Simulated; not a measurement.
`[OH][Al]([SiH3])[Cl]`. The species carries charge 0 and has multiplicity 1.

```tsv
atom	x (Å)	y (Å)	z (Å)
O1	-0.2016	1.6853	-1.4027
Al2	0.6192	0.6409	-0.3623
Si3	-0.6224	-1.1315	0.7489
Cl4	2.6833	0.9209	-0.0668
H5	0.2089	2.4097	-1.8735
H6	-1.3007	-1.9976	-0.2540
H7	0.2792	-1.9791	1.5741
H8	-1.6660	-0.5485	1.6364
```

Problem. What are the harmonic wavenumbers in cm⁻¹ at PBE0-D4/def2-TZVP (finite differences of forces, unscaled)? (Estimate.)

Solution. The calculation gave: 20i, 102, 176, 177, 351, 381, 459, 470, 532, 641, 849, 886, 935, 938, 2210, 2220, 2227, 3949.

Wall times of runs on this molecule (8 atoms): PBE0-D4/def2-TZVP relaxation, 24 s; PBE0-D4/def2-TZVP vibrational analysis, 1.8 min. They ran on 2 threads of Arm Neoverse V2. The hosts were shared, and the program was a development build.
